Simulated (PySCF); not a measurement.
H₄F₂Ga₂, charge +1, quartet, at a GFN2-xTB geometry of the parent state (such geometries of metal compounds can be far from the true shape) (a state made from the parent by changing its charge; the spin is typed, not shown lowest); DF-SVWN5/6-31G* run with PySCF.

The PySCF input:
```python
from pyscf import gto, scf, dft

mol = gto.Mole()
mol.atom = '''
    Ga    1.56446201    0.01320108    0.00068489
    Ga   -1.56446201   -0.01320108   -0.00068489
    F    -0.01047728    1.24119614    0.00902794
    H     2.15845771    0.00795785    1.41089961
    H     2.15951905    0.02847765   -1.40900930
    F     0.01047728   -1.24119614   -0.00902794
    H    -2.15951905   -0.02847765    1.40900930
    H    -2.15845771   -0.00795785   -1.41089961
'''
mol.basis = '6-31g*'
mol.charge = 1
mol.spin = 3
mol.verbose = 5
mol.build()

mf = dft.ROKS(mol)
mf.xc = 'lda,vwn'
mf = mf.density_fit(auxbasis='def2-universal-jkfit')
mf.kernel()
mf.analyze()
```

Question: Write the output that PySCF gives for this input, abridged.

Answer: 
```
PySCF version 2.14.0

[INPUT] verbose = 5
[INPUT] max_memory = 4000
[INPUT] num. atoms = 8
[INPUT] num. electrons = 83
[INPUT] charge = 1
[INPUT] spin (= nelec alpha-beta = 2S) = 3
[INPUT] symmetry False subgroup None
[INPUT] Mole.unit = angstrom
[INPUT] Symbol           X                Y                Z      unit          X                Y                Z       unit  Magmom
[...]
[INPUT] ---------------- BASIS SET ----------------
[INPUT] l, kappa, [nprim/nctr], expnt,             c_1 c_2 ...
[INPUT] Ga
[...]
                                13256.06          0.01331136
                                3019.649          0.06571709
                                851.4222          0.2287932
                                272.9997          0.4781507
                                93.42593          0.3549154
[...]
                                447.4374          0.0309057
                                145.1401          0.1264173
                                54.84977          -0.01429714
                                22.44351          -0.6132855
                                9.286622          -0.4703598
[...]
                                27.57856          0.06117037
                                11.71717          0.2575692
                                5.054113          -0.2150754
                                2.172525          -0.7213703
                                0.904184          -0.2785244
[...]
                                0.328722          -0.2497645
                                0.130552          -0.8749447
[...]
                                447.4374          0.03066136
                                145.1401          0.1344509
                                54.84977          0.3470761
                                22.44351          0.4635435
                                9.286622          0.2039435
[...]
                                27.57856          -0.02938902
                                11.71717          0.05377307
                                5.054113          0.3764511
                                2.172525          0.4923913
                                0.904184          0.2073613
[...]
                                0.328722          0.3111786
                                0.130552          0.7436549
[...]
                                10.61218          0.39156
                                3.273033          0.695699
[...]
[INPUT] H
[...]
                                2.8253937         0.23472695
                                0.6401217         0.81375733
[...]
[INPUT] F
[...]
                                1051.36609        0.0139160796
                                239.28569         0.0684053245
                                67.3974453        0.23318576
                                21.5199573        0.471267439
                                7.4031013         0.356618546
[...]
                                4.80830834        -0.146451658
                                1.34406986        1.12868858
[...]
                                4.80830834        0.345912103
                                1.34406986        0.722469957
[...]
nuclear repulsion = 548.996308084436
number of shells = 44
number of NR pGTOs = 260
number of NR cGTOs = 100
basis = 6-31g*
ecp = {}

******** <class 'pyscf.df.df_jk.DFROKS'> ********
method = DFROKS
initial guess = minao
damping factor = 0
level_shift factor = 0
DIIS = <class 'pyscf.scf.diis.CDIIS'>
diis_start_cycle = 1
diis_space = 8
diis_damp = 0
SCF conv_tol = 1e-09
SCF conv_tol_grad = None
SCF max_cycles = 50
direct_scf = False
num. doubly occ = 40  num. singly occ = 3
XC library pyscf.dft.libxc version 7.1.2
    S. Lehtola, C. Steigemann, M. J. T. Oliveira, and M. A. L. Marques,  SoftwareX 7, 1–5 (2018)
XC functionals = lda,vwn
    P. A. M. Dirac,  Math. Proc. Cambridge Philos. Soc. 26, 376 (1930)
    F. Bloch,  Z. Phys. 57, 545 (1929)
[...]
converged SCF energy = -4043.38259641996
Total Energy =                       -4043.382596419962283
[...]
1 Ga 5py        -0.00018   0.01194  -0.02707   0.00004   0.00019
1 Ga 5pz        -0.00001   0.00009  -0.00020   0.00000   0.00001
1 Ga 3dxy        0.00001  -0.00117   0.00202   0.00000  -0.00001
1 Ga 3dyz       -0.00001  -0.00000   0.00000   0.00001   0.00001
1 Ga 3dz^2       0.00016  -0.00000   0.00000  -0.00050  -0.00017
1 Ga 3dxz        0.00000  -0.00001   0.00001   0.00000  -0.00000
1 Ga 3dx2-y2     0.00073   0.00002  -0.00003   0.00009  -0.00079
1 Ga 4dxy        0.00603  -0.44255   0.44448  -0.00133  -0.00377
1 Ga 4dyz       -0.00553  -0.00022   0.00022  -0.00399  -0.00237
1 Ga 4dz^2       0.23276  -0.00000  -0.00001   0.36272   0.31691
1 Ga 4dxz        0.00003  -0.00322   0.00323  -0.00027  -0.00032
1 Ga 4dx2-y2     0.35741   0.00747  -0.00750  -0.07945  -0.22340
1 Ga 5dxy       -0.00781   0.52885  -0.52100   0.00193   0.00532
1 Ga 5dyz        0.00726   0.00026  -0.00026   0.00634   0.00397
1 Ga 5dz^2      -0.30911   0.00000   0.00001  -0.56922  -0.49696
1 Ga 5dxz       -0.00003   0.00385  -0.00379   0.00043   0.00048
1 Ga 5dx2-y2    -0.46236  -0.00893   0.00879   0.11527   0.31540
2 F 1s           0.00000   0.00032   0.00000  -0.00067   0.00000
2 F 2s          -0.00000  -0.00030  -0.00000   0.00425  -0.00000
2 F 3s           0.00000   0.00091   0.00000  -0.13117  -0.00000
2 F 2px         -0.00094   0.00003   0.00349   0.00003  -0.00084
2 F 2py         -0.00001  -0.00375   0.00003  -0.00353  -0.00001
2 F 2pz         -0.00000  -0.00003   0.00000  -0.00003  -0.00000
2 F 3px          0.02226   0.00072   0.05518  -0.00028  -0.00929
2 F 3py          0.00019  -0.08500   0.00046   0.03304  -0.00008
2 F 3pz          0.00001  -0.00062   0.00002   0.00024  -0.00000
2 F 3dxy         0.05791  -0.00004  -0.16443   0.00123   0.02243
2 F 3dyz         0.00003   0.00166  -0.00008  -0.00091   0.00001
2 F 3dz^2        0.00000  -0.13000  -0.00000   0.03057   0.00000
2 F 3dxz         0.00042   0.00008  -0.00120   0.00002   0.00016
2 F 3dx2-y2     -0.00098  -0.00250   0.00277   0.07282  -0.00038
3 H 1s           0.00617  -0.00000   0.00000  -0.00403   0.00297
3 H 2s          -0.02336   0.00000  -0.00000   0.00656  -0.00327
4 H 1s           0.00617  -0.00000   0.00000  -0.00403   0.00297
4 H 2s          -0.02336   0.00000  -0.00000   0.00656  -0.00327
5 F 1s          -0.00000  -0.00032   0.00000  -0.00067  -0.00000
5 F 2s           0.00000   0.00030  -0.00000   0.00425   0.00000
5 F 3s          -0.00000  -0.00091   0.00000  -0.13117   0.00000
5 F 2px         -0.00094   0.00003  -0.00349  -0.00003  -0.00084
5 F 2py         -0.00001  -0.00375  -0.00003   0.00353  -0.00001
5 F 2pz         -0.00000  -0.00003  -0.00000   0.00003  -0.00000
5 F 3px          0.02226   0.00072  -0.05518   0.00028  -0.00929
5 F 3py          0.00019  -0.08500  -0.00046  -0.03304  -0.00008
5 F 3pz          0.00001  -0.00062  -0.00002  -0.00024  -0.00000
5 F 3dxy        -0.05791   0.00004  -0.16443   0.00123  -0.02243
5 F 3dyz        -0.00003  -0.00166  -0.00008  -0.00091  -0.00001
5 F 3dz^2       -0.00000   0.13000  -0.00000   0.03057  -0.00000
5 F 3dxz        -0.00042  -0.00008  -0.00120   0.00002  -0.00016
5 F 3dx2-y2      0.00098   0.00250   0.00277   0.07282   0.00038
6 H 1s          -0.00617   0.00000   0.00000  -0.00403  -0.00297
6 H 2s           0.02336  -0.00000  -0.00000   0.00656   0.00327
7 H 1s          -0.00617   0.00000   0.00000  -0.00403  -0.00297
7 H 2s           0.02336  -0.00000  -0.00000   0.00656   0.00327
 ** Mulliken pop on meta-lowdin orthogonal AOs  **
 ** Mulliken pop  **
 ** Mulliken atomic charges  **
charge of    0Ga =      0.36683
charge of    1Ga =      0.36683
charge of    2F =     -0.26908
charge of    3H =      0.20110
charge of    4H =      0.20115
charge of    5F =     -0.26908
charge of    6H =      0.20115
charge of    7H =      0.20110

WARN: System has nonzero charge 1; the dipole moment is origin-dependent.
Location of origin: [0. 0. 0.]

Dipole moment(X, Y, Z, Debye): -0.00000,  0.00000,  0.00000
```
